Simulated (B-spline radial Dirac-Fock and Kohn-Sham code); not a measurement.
**Elastic scattering of 4.5 keV electrons by the Og atom**

Method: relativistic (Dirac) partial waves in the static field of the Dirac-Fock atom with Furness-McCarthy exchange, without polarisation or absorption potentials. Computed with a B-spline atomic structure program.

Input of the calculation (task.json; shells as n, l, electrons):

```json
{"items": [{
  "Z": 118,
  "q": 0,
  "cfg": [[1, 0, 2], [2, 0, 2], [2, 1, 6], [3, 0, 2], [3, 1, 6], [3, 2, 10], [4, 0, 2], [4, 1, 6], [4, 2, 10], [4, 3, 14], [5, 0, 2], [5, 1, 6], [5, 2, 10], [5, 3, 14], [6, 0, 2], [6, 1, 6], [6, 2, 10], [7, 0, 2], [7, 1, 6]],
  "A": 295,
  "rrms": 6.1352,
  "do": "elastic",
  "energies": [[4500.0, 0]],
  "theta": [5, 10, 15, 20, 25, 30, 35, 40, 45, 50, 55, 60, 65, 70, 75, 80, 85, 90, 95, 100, 105, 110, 115, 120, 125, 130, 135, 140, 145, 150, 155, 160, 165, 170, 175]
}]}
```

Command: `python xray2_run.py task.json out`

| θ (°) | dσ/dΩ (a₀²/sr) | Sherman function |
| --- | --- | --- |
| 5 | 57.0 | -0.001 |
| 10 | 7.98 | -0.003 |
| 15 | 2.56 | 0.005 |
| 20 | 1.17 | 0.023 |
| 25 | 0.640 | 0.031 |
| 30 | 0.387 | 0.005 |
| 35 | 0.251 | -0.055 |
| 40 | 0.176 | -0.115 |
| 45 | 0.136 | -0.123 |
| 50 | 0.112 | -0.057 |
| 55 | 0.0944 | 0.057 |
| 60 | 0.0783 | 0.182 |
| 65 | 0.0619 | 0.286 |
| 70 | 0.0459 | 0.333 |
| 75 | 0.0325 | 0.265 |
| 80 | 0.0238 | 0.005 |
| 85 | 0.0211 | -0.363 |
| 90 | 0.0244 | -0.522 |
| 95 | 0.0322 | -0.438 |
| 100 | 0.0418 | -0.283 |
| 105 | 0.0499 | -0.136 |
| 110 | 0.0536 | -0.009 |
| 115 | 0.0511 | 0.107 |
| 120 | 0.0422 | 0.228 |
| 125 | 0.0291 | 0.381 |
| 130 | 0.0155 | 0.612 |
| 135 | 0.00622 | 0.834 |
| 140 | 0.00604 | -0.168 |
| 145 | 0.0186 | -0.425 |
| 150 | 0.0451 | -0.313 |
| 155 | 0.0840 | -0.220 |
| 160 | 0.131 | -0.154 |
| 165 | 0.179 | -0.105 |
| 170 | 0.220 | -0.066 |
| 175 | 0.249 | -0.032 |

The total elastic cross section is 7.04 a₀², the first transport cross section 0.711 a₀² and the second, weighted with (3/2) sin²θ, 0.841 a₀². The mean deflection is ⟨1 − cos θ⟩ = 0.101, and 4.2 % of the collisions scatter beyond 90°.

On this grid of angles the cross section has minima near 85°, 140°.

Phase shifts modulo π (rad) for κ = −1 to −5: -1.338, -0.716, 0.589, -1.016, 0.827.
